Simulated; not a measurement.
Basis-set series for C₂H₃Cl₂FO₂Si (`CC(=O)O[Si](F)(Cl)Cl`). Charge 0, multiplicity 1. Geometry: relaxed with PBE0-D4/def2-TZVP. It is one conformer, not always the lowest.

```xyz
11

C    -0.275   -1.984    0.005
C     0.249   -0.640    0.379
O     1.090   -0.403    1.193
O    -0.357    0.351   -0.339
Si    0.035    1.940   -0.171
F    -0.224    2.419    1.303
Cl    1.945    2.311   -0.679
Cl   -1.224    2.931   -1.392
H     0.207   -2.749    0.608
H    -1.357   -2.010    0.150
H    -0.088   -2.165   -1.056
```

```json
{"functional": "PBE0-D4", "basis": "def2-TZVPP", "functions": "323", "energy (Eh)": "-1537.86874", "HOMO (eV)": "-8.67", "LUMO (eV)": "-0.56"}
{"functional": "PBE0-D4", "basis": "def2-QZVPP", "functions": "585", "energy (Eh)": "-1537.92372", "HOMO (eV)": "-8.70", "LUMO (eV)": "-0.62"}
{"functional": "ωB97M-V", "basis": "def2-TZVPP", "functions": "323", "energy (Eh)": "-1538.48107", "HOMO (eV)": "-11.10", "LUMO (eV)": "1.72"}
{"functional": "ωB97M-V", "basis": "def2-QZVPP", "functions": "585", "energy (Eh)": "-1538.53286", "HOMO (eV)": "-11.14", "LUMO (eV)": "1.50"}
```

(1) Give the rows for def2-SVP. (Estimate.)

Answers

(1) The program gave:
| functional | basis | functions | energy (Eh) | HOMO (eV) | LUMO (eV) |
| --- | --- | --- | --- | --- | --- |
| PBE0-D4 | def2-SVP | 139 | -1537.04504 | -8.60 | -0.43 |
| ωB97M-V | def2-SVP | 139 | -1537.65252 | -11.01 | 1.92 |

Positive LUMOs are unbound and depend on the basis.

Wall-clock times of runs on this molecule (11 atoms): B97M-V/def2-TZVPP single point, 6 s; PBE0-D4/def2-SVP single point, 12 s; wB97M-V/def2-SVP single point, 12 s; PBE0-D4/def2-QZVPP single point, 13 s; wB97M-V/def2-QZVPP single point, 16 s; PBE0-D4/def2-TZVP vibrational analysis, 2.8 min. They ran on one NVIDIA H100 GPU, with 2 threads (processor not recorded). Some GPUs were shared, so the times are rough. The program was a development build.
